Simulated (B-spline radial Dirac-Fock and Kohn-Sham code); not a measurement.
**X-ray lines that fill the L1 vacancy in Pa**

System: the Pa atom, configuration [Rn] 5f2 6d1 7s2.

Input of the calculation (task.json; shells as n, l, electrons):

```json
{"items": [{
  "Z": 91,
  "q": 0,
  "cfg": [[1, 0, 2], [2, 0, 2], [2, 1, 6], [3, 0, 2], [3, 1, 6], [3, 2, 10], [4, 0, 2], [4, 1, 6], [4, 2, 10], [4, 3, 14], [5, 0, 2], [5, 1, 6], [5, 2, 10], [5, 3, 2], [6, 0, 2], [6, 1, 6], [6, 2, 1], [7, 0, 2]],
  "A": 231,
  "rrms": 5.6995,
  "do": ["binding", "quiet", "decay"],
  "holes": ["K", "L1", "L2", "L3", "M1", "M2", "M3", "M4", "M5", "N1", "N2", "N3", "N4", "N5", "N6", "N7"]
}]}
```

Launch: `python xray_run.py task.json out`

These are calculated numbers from a B-spline atomic structure program; the model is independent-particle radiative and Coulomb Auger rates from relativistic LDA hole-state orbitals, with Dirac-Fock energies.

```csv
line,multipole,energy (eV),rate (s⁻¹),share (%),tabulated share (%)
L1-L2,E1,801.0,4.36e+11,0.0124,–
L1-L3,E1,4383.6,1.83e+14,5.18,5.17
L1-M2,E1,16103.1,1.22e+15,34.7,34.8
L1-M3,E1,16933.5,1.10e+15,31.2,31.1
L1-M4,E2,17503.8,5.55e+13,1.57,1.57
L1-M5,E2,17670.9,8.26e+13,2.34,2.34
L1-N2,E1,19884.9,3.28e+14,9.31,9.37
L1-N3,E1,20102.0,3.36e+14,9.51,9.52
L1-N4,E2,20362.4,9.12e+12,0.259,0.265
L1-N5,E2,20402.5,1.46e+13,0.415,0.424
L1-O2,E1,20866.0,7.93e+13,2.25,2.24
L1-O3,E1,20915.9,8.22e+13,2.33,2.30
L1-O4,E2,21013.6,1.63e+12,0.0463,–
L1-O5,E2,21021.0,2.65e+12,0.0751,–
L1-P2,E1,21086.5,1.42e+13,0.404,–
L1-P3,E1,21094.9,1.39e+13,0.394,–
```

The listed lines hold 100.0 % of the radiative rate. The radiative width is 2.32 eV in the length form and 2.34 eV in the velocity form; the two differ because the transition energies are not eigenvalue differences of the potential that gave the orbitals. Tabulated shares: Scofield radiative rates as tabulated in xraylib 4.2.
